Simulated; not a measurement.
Q: Isoelectronic series with 19 electrons, all held in the configuration [Ar] 4s1, which need not be the ground one along the series. Method: scalar-relativistic Kohn-Sham, BLYP, spin-unpolarised, spherical densities, point nucleus; computed with a radial shooting solver on a logarithmic mesh with Libxc functionals. Total energies (hartree) and orbital eigenvalues (hartree):

ion,E (hartree),4s,3p,3s
K,-602.31021,-0.08250,-0.68253,-1.28828
Co8+,-1369.78699,-4.15707,-8.90836,-10.32263
Br16+,-2468.68917,-12.52928,-24.57588,-26.95712
Tc24+,-3909.21032,-25.13831,-47.60363,-51.23875
Sb32+,-5705.85323,-42.10522,-78.10850,-83.48225
Pr40+,-7877.8915,-63.62310,-116.2721,-124.1525
Ho48+,-10450.5496,-89.95877,-162.3282,-173.8855
Re56+,-13456.8978,-121.4714,-216.5629,-233.5409
Bi64+,-16940.9060,-158.6462,-279.3170,-304.2919
Pa72+,-20962.6047,-202.1512,-350.9912,-387.7775
Es80+,-25607.4403,-252.9399,-432.0506,-486.3792
Mc96+,-37372.2532,-383.0675,-624.5231,-746.1808

Estimate the row of Bh88+.

A: E (hartree) -31004.9992; 4s -312.4523; 3p -523.0286; 3s -603.7712.

Timing: 13 timed runs behind this took 0.09 to 0.13 s of wall time each (median 0.11 s), on one thread (processor not recorded).
